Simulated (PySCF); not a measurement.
Job file and geometry (Å, from GFN2-xTB) of an NMR shielding run on `CC#C[SiH2][CH2][GeH3]`, C4H10GeSi, GIAO PBE0/pcSseg-1 NMR shielding, non-relativistic, gas phase (PySCF); density fitting, a coarse starting grid and PySCF grid level 2 are the driver's defaults:

```
$ OMP_NUM_THREADS=1 python probes_run.py task.json out

{"job": {"kind": "nmr", "xc": "PBE0", "basis": "pcSseg-1"}, "charge": 0, "multiplicity": 1}
C      3.134072     1.233526    -0.077679
C      2.043021     0.285377    -0.093512
C      1.134340    -0.506860    -0.102310
Si    -0.280691    -1.689050    -0.106993
C     -1.879142    -0.698261    -0.414019
Ge    -2.267579     0.608011     0.994875
H      3.924061     0.879257     0.584551
H      2.779485     2.200751     0.278742
H      3.540401     1.353148    -1.082071
H     -0.105687    -2.658783    -1.199696
H     -0.345395    -2.375522     1.190750
H     -1.804065    -0.173528    -1.366612
H     -2.722497    -1.384314    -0.499301
H     -3.550330     1.345327     0.732480
H     -2.417198    -0.046882     2.333086
H     -1.190394     1.636747     1.124874
```

Q: What does the program print?

A: 
```
coarse grid: 59272 points
cycle   1  E = -2523.9654528031  dE = -2.900e-01  |g| = 9.360e-01  |ddm| = 3.848e+00
cycle   2  E = -2523.9339453103  dE =  3.151e-02  |g| = 9.504e-01  |ddm| = 1.202e+00
cycle   3  E = -2524.0445594817  dE = -1.106e-01  |g| = 1.768e-01  |ddm| = 7.222e-01
cycle   4  E = -2524.0498561216  dE = -5.297e-03  |g| = 1.029e-01  |ddm| = 1.906e-01
cycle   5  E = -2524.0523264445  dE = -2.470e-03  |g| = 1.555e-02  |ddm| = 7.618e-02
cycle   6  E = -2524.0523878419  dE = -6.140e-05  |g| = 3.364e-03  |ddm| = 1.776e-02
cycle   7  E = -2524.0523905516  dE = -2.710e-06  |g| = 8.988e-04  |ddm| = 4.070e-03
final grid: 123520 points
cycle   8  E = -2524.0523606962  dE = -2.208e-09  |g| = 1.051e-03  |ddm| = 3.686e-03
cycle   9  E = -2524.0523605204  dE =  1.758e-07  |g| = 1.371e-03  |ddm| = 1.917e-03
cycle  10  E = -2524.0523609194  dE = -3.990e-07  |g| = 2.619e-04  |ddm| = 1.114e-03
cycle  11  E = -2524.0523609354  dE = -1.596e-08  |g| = 4.602e-05  |ddm| = 1.998e-04
cycle  12  E = -2524.0523609360  dE = -5.948e-10  |g| = 7.691e-06  |ddm| = 4.767e-05
converged SCF energy = -2524.0523609360

GIAO shielding tensors (ppm)
atom      isotropic    diamagn.    paramagn.     s11        s22        s33       span
  0 C      180.824     251.636     -70.812    172.343    172.604    197.524     25.181
  1 C       71.510     275.218    -203.708    -24.795    -22.584    261.910    286.705
  2 C      104.813     257.996    -153.183     18.257     26.596    269.586    251.329
  3 Si     415.202     882.340    -467.137    392.772    399.958    452.877     60.106
  4 C      197.148     257.057     -59.909    188.942    195.732    206.772     17.830
  5 Ge    1565.737    2756.520   -1190.784   1491.365   1511.980   1693.866    202.501
  6 H       29.610      26.431       3.179     24.564     27.725     36.541     11.977
  7 H       29.595      30.700      -1.106     24.295     28.627     35.862     11.567
  8 H       29.651      27.525       2.126     24.625     27.773     36.553     11.928
  9 H       26.960      29.235      -2.275     22.848     25.156     32.876     10.028
 10 H       27.270      30.050      -2.780     24.010     25.443     32.357      8.347
 11 H       31.625      33.262      -1.637     26.708     28.508     39.659     12.951
 12 H       31.895      29.813       2.081     25.624     28.995     41.064     15.439
 13 H       27.970      29.201      -1.231     21.133     22.359     40.418     19.284
 14 H       28.222      30.004      -1.782     21.660     23.176     39.828     18.167
 15 H       27.964      31.136      -3.173     20.692     24.304     38.895     18.203
```

Relativistic effects, spin–orbit coupling among them, are left out; they matter for Ge and for the light atoms bonded to it.

Size and cost of the density-fitted run: 183 basis functions, 56 s wall time on 1 thread of an Intel Xeon Platinum 8259CL, shared host; peak memory 0.88 GiB.
